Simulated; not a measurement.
Results at the PBE0-D4/def2-TZVP geometry: HOMO–LUMO gap (PBE0/def2-TZVPP) 5.24 eV; HOMO energy (B3LYP/def2-TZVPP) -7.81 eV; ideal-gas entropy at 298 K and 1 bar (rigid rotor, harmonic PBE0-D4/def2-TZVP) 319 J/(mol·K).

Which molecule gave them?
A. `FC1[SiH2][Se]1`
B. `C1C[SiH2]N1`
C. `S=C1C[Se]1`
D. `B[SiH2]Br`

D. The others give `S=C1C[Se]1`: 4.32, -6.40, 301; `C1C[SiH2]N1`: 6.78, -6.39, 299; `FC1[SiH2][Se]1`: 6.24, -6.84, 310.

B3LYP here is the variant with VWN-RPA as its local correlation; programs differ in this.

Wall-clock times of runs on species here: PBE0-D4/def2-TZVP vibrational analysis (4 runs), 86 s to 3.3 min each. They ran on 2 threads of various AMD EPYC and Arm Neoverse processors. Shared hosts; development build.
